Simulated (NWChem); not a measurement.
```json
[
 {"": "A", "SMILES": "NB(O)O", "formula": "BNH4O2", "geometry optimised at": "PBE0/def2-SVP"},
 {"": "B", "SMILES": "[NH2][Al]([OH])[OH]", "formula": "AlNH4O2", "geometry optimised at": "PBE0/def2-SVP"},
 {"": "C", "SMILES": "[S]=[Pb]", "formula": "PbS, singlet", "geometry optimised at": "PBE0/def2-SVP"},
 {"": "D", "SMILES": "[O]=[Ba]", "formula": "BaO", "geometry optimised at": "PBE0-D3(BJ)/def2-TZVP"}
]
```

Q: Rank by static isotropic polarisability, lowest first, as NWChem gives it at CAM-B3LYP/def2-SVPD; def2 core potentials past Kr. Flexible species stand in one conformer each, which need not be the lowest.

A: A (32.3 bohr³), B (40.0 bohr³), D (42.5 bohr³), C (66.7 bohr³)
